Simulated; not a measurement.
Program: an electronic-structure code. Geometries: PBE0-D4/def2-TZVP. ΔE: electronic, gas phase. CCSD(T)/CBS adds triple-zeta CCSD(T) − MP2 to the extrapolated MP2 energy (def2 sets, frozen cores). Functionals use def2-TZVPP. B3LYP here is the variant with VWN-RPA as its local correlation; programs differ in this. For Ga outer-core shells are correlated without core-valence functions, which leaves a few kJ/mol of doubt a bond. Scalar relativity is left out up to krypton. One conformer a species, not always the lowest.

Reaction (redistribution): `[OH][GaH][S][SiH3]` + `BCN=C` → `C=N[CH2][GaH][OH]` + `BS[SiH3]`

`[OH][GaH][S][SiH3]`:

Z-matrix (Å, degrees):
```
Si
S 1 2.148
H 1 1.485 2 104.6
H 1 1.482 2 111.6 3 118.1
H 1 1.482 2 111.6 3 -118.1
Ga 2 2.187 1 99.2 3 -179.7
O 6 1.786 2 112.2 1 -0.2
H 6 1.554 2 124.6 1 179.8
H 7 0.959 6 115.1 2 180.0
```

`BCN=C`:

```xyz
10

B    -0.127   -0.285    1.668
C    -0.575   -0.115    0.191
N     0.147    0.861   -0.579
C     0.752    0.475   -1.612
H    -0.632   -1.160    2.310
H     0.663    0.451    2.178
H    -0.674   -1.093   -0.313
H    -1.616    0.241    0.319
H     1.322    1.194   -2.198
H     0.739   -0.567   -1.965
```

`C=N[CH2][GaH][OH]`:

Z-matrix (Å, degrees):
```
C
N 1 1.431
Ga 1 1.991 2 108.2
H 1 1.096 2 109.3 3 -114.5
H 1 1.102 2 114.2 3 124.6
C 2 1.261 1 119.2 3 -113.8
O 3 1.785 1 114.8 2 -5.7
H 3 1.558 1 128.9 2 174.2
H 6 1.099 2 123.1 1 -2.0
H 6 1.089 2 119.4 1 178.2
H 7 0.962 3 110.5 1 -2.4
```

`BS[SiH3]`:

Cartesian coordinates in Å:
```
B -0.900 1.103 -0.941
S -1.342 -0.254 0.114
Si 0.625 -0.874 0.740
H 0.241 1.412 -1.113
H -1.794 1.689 -1.469
H 1.301 0.236 1.453
H 1.425 -1.281 -0.439
H 0.445 -2.029 1.654
```

```json
{"level": "PBE-D4", "ΔE (kJ/mol)": "10.9", "difference from CCSD(T)/CBS": "-8.1"}
{"level": "r2SCAN-D4", "ΔE (kJ/mol)": "18.7", "difference from CCSD(T)/CBS": "-0.3"}
{"level": "PBE0-D4", "ΔE (kJ/mol)": "19.3", "difference from CCSD(T)/CBS": "0.3"}
{"level": "B3LYP-D4", "ΔE (kJ/mol)": "19.6", "difference from CCSD(T)/CBS": "0.6"}
{"level": "ωB97X-V", "ΔE (kJ/mol)": "23.2", "difference from CCSD(T)/CBS": "4.2"}
{"level": "ωB97M-V", "ΔE (kJ/mol)": "22.1", "difference from CCSD(T)/CBS": "3.1"}
{"level": "B2PLYP", "ΔE (kJ/mol)": "19.3", "difference from CCSD(T)/CBS": "0.3"}
{"level": "PBE", "ΔE (kJ/mol)": "10.6", "difference from CCSD(T)/CBS": "-8.4"}
{"level": "r2SCAN", "ΔE (kJ/mol)": "18.8", "difference from CCSD(T)/CBS": "-0.2"}
{"level": "PBE0", "ΔE (kJ/mol)": "18.9", "difference from CCSD(T)/CBS": "-0.1"}
{"level": "B3LYP", "ΔE (kJ/mol)": "18.9", "difference from CCSD(T)/CBS": "-0.1"}
{"level": "HF/def2-TZVPP", "ΔE (kJ/mol)": "43.4", "difference from CCSD(T)/CBS": "24.4"}
{"level": "MP2/def2-TZVPP", "ΔE (kJ/mol)": "17.6", "difference from CCSD(T)/CBS": "-1.4"}
{"level": "SCS-MP2/def2-TZVPP", "ΔE (kJ/mol)": "20.6", "difference from CCSD(T)/CBS": "1.6"}
{"level": "CCSD/def2-TZVPP", "ΔE (kJ/mol)": "21.9", "difference from CCSD(T)/CBS": "2.9"}
{"level": "CCSD(T)/def2-TZVPP", "ΔE (kJ/mol)": "18.0", "difference from CCSD(T)/CBS": "-1.0"}
{"level": "HF/def2-QZVPP", "ΔE (kJ/mol)": "43.4", "difference from CCSD(T)/CBS": "24.4"}
{"level": "MP2/def2-QZVPP", "ΔE (kJ/mol)": "18.1", "difference from CCSD(T)/CBS": "-0.9"}
{"level": "SCS-MP2/def2-QZVPP", "ΔE (kJ/mol)": "21.3", "difference from CCSD(T)/CBS": "2.3"}
{"level": "HF/CBS(def2)", "ΔE (kJ/mol)": "43.4", "difference from CCSD(T)/CBS": "24.4"}
{"level": "MP2/CBS(def2)", "ΔE (kJ/mol)": "18.6", "difference from CCSD(T)/CBS": "-0.4"}
{"level": "CCSD/CBS(def2)", "ΔE (kJ/mol)": "22.9", "difference from CCSD(T)/CBS": "3.9"}
{"level": "CCSD(T)/CBS", "ΔE (kJ/mol)": "19.0", "difference from CCSD(T)/CBS": "0"}
```

Largest T1 diagnostic among the species: 0.014.

In def2-TZVPP, CCSD(T) changes the Hartree–Fock value by −25.4 kJ/mol (the triples alone add −3.9 kJ/mol) and MP2 changes it by −25.9 kJ/mol. From PBE to PBE0 (25 % exact exchange), in def2-TZVPP and without D4, ΔE moves by +8.4 kJ/mol.

CCSD(T)/CBS has its own doubt, a few kJ/mol and more with outer-core shells, so smaller differences from it don't rank the levels.

Wall times of runs on species here (8 to 11 atoms): PBE-D4/def2-TZVPP single point (4 runs), 2.3 to 2.8 s each; B3LYP-D4/def2-TZVPP single point (4 runs), 3.3 to 6 s each; wB97X-V/def2-TZVPP single point (4 runs), 7.5 to 10 s each; wB97M-V/def2-TZVPP single point (4 runs), 10 to 15 s each; PBE0-D4/def2-TZVP relaxation (4 runs), 27 to 65 s each; PBE0-D4/def2-TZVP vibrational analysis (3 runs), 72 s to 2.2 min each. They ran on 2 to 4 threads of Arm Neoverse V1. The hosts were shared, and the program was a development build.
